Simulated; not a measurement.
The numbers below are computed, except where a source is named.
All-electron atom: Hf3+ in [Xe] 4f14 5d1. Level of theory: Dirac Kohn-Sham, PBE, spin-unpolarised, spherical densities, point nucleus; open shells are shared between the two j in proportion to 2j + 1; speed of light set to 13703.6 atomic units (100 times the physical value, a model run) (a radial shooting solver on a logarithmic mesh with Libxc functionals).

Unscreened Slater integrals over Kohn-Sham orbitals (eV). Large and small components are both included. Empty in this configuration: 6s1/2.

F0(5d5/2,5d5/2): 12.920
F2(5d5/2,5d5/2): 6.7547
F4(5d5/2,5d5/2): 4.4597
F0(5d5/2,5d3/2): 12.920
F2(5d5/2,5d3/2): 6.7547
G2(5d5/2,5d3/2): 6.7547
G4(5d5/2,5d3/2): 4.4598
F0(5d5/2,4f7/2): 16.627
F2(5d5/2,4f7/2): 3.8062
F4(5d5/2,4f7/2): 1.7893
G1(5d5/2,4f7/2): 1.5456
G3(5d5/2,4f7/2): 1.3114
G5(5d5/2,4f7/2): 1.0123
F0(5d5/2,4f5/2): 16.627
F2(5d5/2,4f5/2): 3.8062
F4(5d5/2,4f5/2): 1.7893
G1(5d5/2,4f5/2): 1.5456
G3(5d5/2,4f5/2): 1.3114
G5(5d5/2,4f5/2): 1.0123
F0(5d5/2,6s1/2): 9.5371
G2(5d5/2,6s1/2): 2.2696
F0(5d3/2,5d3/2): 12.920
F2(5d3/2,5d3/2): 6.7547
F0(5d3/2,4f7/2): 16.627
F2(5d3/2,4f7/2): 3.8062
G3(5d3/2,4f7/2): 1.3114
G5(5d3/2,4f7/2): 1.0123
F0(5d3/2,4f5/2): 16.627
F2(5d3/2,4f5/2): 3.8062
G1(5d3/2,4f5/2): 1.5456
G3(5d3/2,4f5/2): 1.3114
F0(5d3/2,6s1/2): 9.5371
G2(5d3/2,6s1/2): 2.2696
F0(4f7/2,4f7/2): 38.853
F2(4f7/2,4f7/2): 18.579
F4(4f7/2,4f7/2): 11.679
F6(4f7/2,4f7/2): 8.4090
F0(4f7/2,4f5/2): 38.853
F2(4f7/2,4f5/2): 18.579
F4(4f7/2,4f5/2): 11.679
G2(4f7/2,4f5/2): 18.579
G4(4f7/2,4f5/2): 11.679
G6(4f7/2,4f5/2): 8.4090
F0(4f7/2,6s1/2): 10.802
G3(4f7/2,6s1/2): 0.37355
F0(4f5/2,4f5/2): 38.853
F2(4f5/2,4f5/2): 18.579
F4(4f5/2,4f5/2): 11.679
F0(4f5/2,6s1/2): 10.802
G3(4f5/2,6s1/2): 0.37355
F0(6s1/2,6s1/2): 8.2332

Timing: the calculation behind this took 0.22 s of wall time on one thread (processor not recorded).
